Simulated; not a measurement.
The gradient vanishes at this geometry of Al(Me)2H.

```xyz
10

Al     0.6298    -0.1563    -0.4008
C     -0.4286    -1.6110     0.3800
H     -1.4546    -1.5954    -0.0014
H     -0.5087    -1.4978     1.4657
H     -0.0168    -2.6016     0.1799
C      0.0605     1.7027    -0.1435
H      0.7301     2.4287    -0.6078
H     -0.0085     1.9477     0.9211
H     -0.9406     1.8645    -0.5558
H      1.9375    -0.4815    -1.2375
```
Charge 0, spin multiplicity 1.

### Question
A frequency calculation with frozen-core MP2/def2-TZVP, restricted follows. What does it show?

### Answer
Saddle of order 2, 56i, 50i cm⁻¹. Modes (cm⁻¹): 56i, 50i, 171, 342, 530, 563 (the lowest ones). The lowest imaginary mode moves mainly H9, H4, H3, H8, H7. Stepping along it and relaxing lowers the energy by 0.11 kcal/mol: the bonds are kept (that point against this one: another conformation, C–Al–C–H torsions 22/24/95/97/145/147° against 58/59/60/179/180°), and the point group is then C2 (very flat minimum (lowest mode 12 cm⁻¹; its symmetry is not resolved)).
